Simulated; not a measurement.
Candidate structures and what became of them. Ge2H3O. Multiplicity 2 throughout.

A. [O]1[GeH][GeH2]1
B. [O]=[GeH][GeH2]
C. [H]/[Ge]=[GeH]\[OH]
D. [OH][Ge]=[GeH2]

Q: Which start leads to the lowest structure found with B3LYP (VWN5)-D3(BJ)/def2-TZVP, unrestricted?

A: D (final structure: same bonds; C1).

```csv
,first stationary point,final structure,point group,ΔE (kcal/mol)
A,minimum,same bonds,C1,18.2
B,minimum,same bonds,C1,32.0
C,minimum,same bonds,Cs,4.5
D,minimum,same bonds,C1,0.0
```

ΔE is the electronic energy of the final structure above the lowest one found. Bonds are judged by distance (1.2 times the sum of covalent radii, 1.32 for bridging hydrogen, 1.5 where pieces are held stiffly; atoms across a flat four-ring of two O, N, S or halogen bridges, and doubly bridged s-block atoms, are not joined). An optimiser finds the nearest stationary point, so a lower structure may exist. Each isomer stands in the conformation that its start led to.
